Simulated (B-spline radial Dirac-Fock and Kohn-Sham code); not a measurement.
Core and valence levels of Ac⁵²⁺

System: actinium as Ac⁵²⁺ in the configuration [Kr] 4d1; nuclear rms radius 5.6697 fm (A = 227).

Input of the calculation (task.json; shells as n, l, electrons):

```json
{"items": [{
  "Z": 89,
  "q": 52,
  "cfg": [[1, 0, 2], [2, 0, 2], [2, 1, 6], [3, 0, 2], [3, 1, 6], [3, 2, 10], [4, 0, 2], [4, 1, 6], [4, 2, 1]],
  "A": 227,
  "rrms": 5.6697,
  "do": ["binding"]
}]}
```

Launch: `python xray_run.py task.json out`

Model: relaxed Dirac-Fock hole states (ΔSCF) with Breit and QED corrections and a finite nucleus. Program: a B-spline atomic structure program. Correlation energy is missing from these numbers. Energies are counted from the vacuum level.

All terms are in eV, carry their sign (relaxation lowers the binding energy) and add up to the binding energy; ⟨r⟩ is the mean radius of the orbital in the initial state.

| subshell | −ε (Koopmans) | relaxation | Gaunt | retardation | QED | binding energy | ⟨r⟩ (bohr) |
| --- | --- | --- | --- | --- | --- | --- | --- |
| 1s | 110290.6 | -64.63 | -477.15 | 46.37 | -227.61 | 109567.6 | 0.014 |
| 2s | 22773.0 | -25.67 | -58.34 | 4.60 | -36.92 | 22656.7 | 0.059 |
| 2p1/2 | 22012.2 | -30.81 | -96.54 | 9.35 | -2.32 | 21891.9 | 0.048 |
| 2p3/2 | 18753.6 | -25.80 | -62.70 | 14.40 | -4.64 | 18674.9 | 0.058 |
| 3s | 7724.7 | -6.09 | -12.68 | 1.08 | -8.95 | 7698.1 | 0.152 |
| 3p1/2 | 7388.6 | -7.02 | -20.49 | 1.77 | -0.83 | 7362.1 | 0.143 |
| 3p3/2 | 6611.4 | -5.65 | -13.18 | 3.15 | -1.29 | 6594.5 | 0.160 |
| 3d3/2 | 6087.0 | -7.62 | -9.51 | 0.93 | 0.63 | 6071.4 | 0.138 |
| 3d5/2 | 5926.8 | -7.05 | -6.88 | 1.02 | 0.22 | 5914.1 | 0.143 |
| 4s | 3613.0 | -0.83 | -4.21 | 0.44 | -2.90 | 3605.5 | 0.308 |
| 4p1/2 | 3453.0 | -0.96 | -6.56 | 0.64 | -0.26 | 3445.9 | 0.303 |
| 4p3/2 | 3199.0 | -0.77 | -4.28 | 1.13 | -0.42 | 3194.7 | 0.327 |
| 4d | 2951.5 | -0.84 | -2.39 | 0.44 | 0.11 | 2948.8 | 0.320 |

For the deepest level, K (1s), the Breit terms make up -0.393 % of the binding energy, QED -0.208 % and orbital relaxation -0.059 %.

Spin-orbit splittings: 2p 3217.1 eV, 3p 767.6 eV, 3d 157.3 eV, 4p 251.2 eV.

Going to the tabulated ground configuration of the next ion removes an electron from N4,5 (4d), computed at 2948.8 eV. NIST lists 2980 ± 4 eV as the ionisation energy of this species (theoretical), +31.21 eV from the computed value. Where a p, d or f shell is open in either ion the computed value averages over both j values and all terms, while the table refers to the lowest levels; that difference holds spin-orbit splitting (largest in heavy or highly charged ions), term energies where several electrons share open shells, and correlation, and it can reach 10 % or more.
